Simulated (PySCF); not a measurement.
# Identify the compound

Molecular formula: C₈H₁₂O. Simulated spectra:

¹H NMR (400 MHz, computed): δ 7.47 (m, 1H), 6.53 (m, 1H), 6.28 (m, 1H), 1.34 (s, 9H).

¹³C{¹H} NMR (computed): δ 169.8, 145.4, 116.9, 109.1, 35.6, 30.6 (3C).

Fast rotation and ring inversion assumed for equivalent nuclei, one computed conformer, no solvent model, non-relativistic. Shielding tensors at PBE0/pcSseg-1 (GIAO); coordinates at the GFN2-xTB level; PySCF.

Chemical shifts δ = σref − σ; TMS for ¹H (31.72 ppm), ¹³C (186.93 ppm), all at this level.

Problem. Which of these isomers gave the spectra?
A. COC[C@]12C[C@@H]3[C@H](C1)[C@@H]32
B. CC(C)(C)c1ccco1
C. C[C@@]12CC[C@@H](CC1=O)C2
D. CCOC1=CCC=CC1
E. C=C(C)C(=C=O)CCC

Solution. B. 

- Rings plus π bonds: 3 (1 ring in the answer).
- 6 carbon signals for 8 carbons: some carbons are equivalent by symmetry or fast rotation.
- Carbon types of the structure: 2 × C, 3 × CH, 3 × CH3, which accounts for all hydrogens.
- δC 169.8: substituted aromatic carbon next to the ring oxygen.
- δC 145.4: aromatic CH next to the ring oxygen.
- δC 116.9, 109.1: aromatic CH.
- δC 35.6: quaternary sp3 carbon on an aromatic ring; aliphatic region, no heteroatom directly attached.
- δH 6.53, 6.28: hydrogen on an aromatic CH; the ring current deshields protons in the ring plane.

The others: CCOC1=CCC=CC1 would give 8 carbon signals, not 6; COC[C@]12C[C@@H]3[C@H](C1)[C@@H]32 would give 6 signals for carbon-bound and other non-exchanging H, not 4; C[C@@]12CC[C@@H](CC1=O)C2 would give 8 carbon signals, not 6; C=C(C)C(=C=O)CCC would give 8 carbon signals, not 6.

Shifts are as computed. Against solution values, carbons near 30 ppm lie about +3 ppm off and those near 130 ppm about +5 ppm. Of 1211 compounds with measured shifts, 218 miss one by over three times the rms of a fit or turn the order of signals round; such compounds aren't used in these exercises. Multiplicities follow the n + 1 count of equivalent neighbours, as no J values were calculated; m marks all less simple cases, F and P coupling included.

Timing: 5 timed runs behind this (PBE0/pcSseg-1 NMR shielding; inputs of 21 atoms) took 34 s to 2.3 min of wall time each (median 87 s), on one thread of Intel Xeon at 2.5 GHz (where recorded). Some hosts were shared, so the times are rough.
